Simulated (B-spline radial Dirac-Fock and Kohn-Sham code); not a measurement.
## Photoemission from Md³⁺ at 12000 eV, detector at θ = 30°, φ = 0°

System: mendelevium as Md³⁺, 1s2 2s2 2p6 3s2 3p6 3d10 4s2 4p6 4d10 4f14 5s2 5p6 5d10 5f12 6s2 6p6. Level of theory: Dirac-Hartree-Slater photoionisation with a Latter tail; cross sections with all multipoles, angular parameters from the dipole term and its interference with E2; a radial B-spline solver. Thresholds are orbital energies of the model. For linearly polarised light dσ/dΩ = σ/(4π) [1 + β P₂(cos θ) + (δ + γ cos²θ) sin θ cos φ], with θ from the polarisation vector and φ the angle between the beam and the projection of the electron momentum on the plane normal to the polarisation. The dipole factor is 1 + βP₂ and the non-dipole term is the rest of the bracket. Open shells are filled statistically over j.

```csv
subshell,threshold (eV),σ (kb),β,γ,δ,dipole factor,non-dipole term,dσ/dΩ (kb/sr)
3s,7446.3,4.14,1.67,0.75,-0.010,2.041,+0.275,0.764
3p1/2,7044.5,6.38,1.54,0.06,-0.007,1.961,+0.018,1.00
3p3/2,5573.9,12.6,1.63,-0.03,0.036,2.016,+0.006,2.02
3d3/2,4931.9,10.1,1.33,0.80,0.161,1.833,+0.379,1.77
3d5/2,4650.4,12.4,1.25,1.00,0.156,1.779,+0.454,2.20
4s,2031.4,1.36,1.72,0.08,-0.013,2.072,+0.022,0.227
4p1/2,1840.9,1.85,1.67,0.12,-0.013,2.044,+0.038,0.306
4p3/2,1437.7,3.35,1.75,0.22,0.036,2.095,+0.099,0.585
4d3/2,1134.0,2.29,1.43,1.15,0.131,1.891,+0.498,0.435
4d5/2,1062.4,2.83,1.25,1.26,0.142,1.779,+0.544,0.522
4f5/2,660.8,0.464,0.86,1.74,0.393,1.539,+0.851,0.0883
4f7/2,640.6,0.547,0.81,1.75,0.410,1.508,+0.860,0.103
5s,497.9,0.399,1.73,-0.02,-0.013,2.079,-0.013,0.0656
5p1/2,417.7,0.501,1.69,0.17,-0.014,2.055,+0.058,0.0842
5p3/2,311.5,0.869,1.78,0.29,0.035,2.109,+0.125,0.155
5d3/2,192.9,0.501,1.44,1.22,0.124,1.899,+0.520,0.0965
5d5/2,177.1,0.610,1.24,1.31,0.139,1.775,+0.561,0.113
5f5/2,45.02,0.0562,0.85,1.75,0.387,1.532,+0.848,0.0106
5f7/2,42.53,0.0644,0.80,1.75,0.404,1.500,+0.857,0.0121
6s,98.24,0.0836,1.73,-0.04,-0.013,2.081,-0.020,0.0137
6p1/2,73.29,0.0895,1.69,0.19,-0.014,2.057,+0.064,0.0151
6p3/2,55.50,0.136,1.78,0.30,0.035,2.112,+0.131,0.0243
```

Values without a named source are computed, but for edge energies of neutral atoms, which are taken from tables.
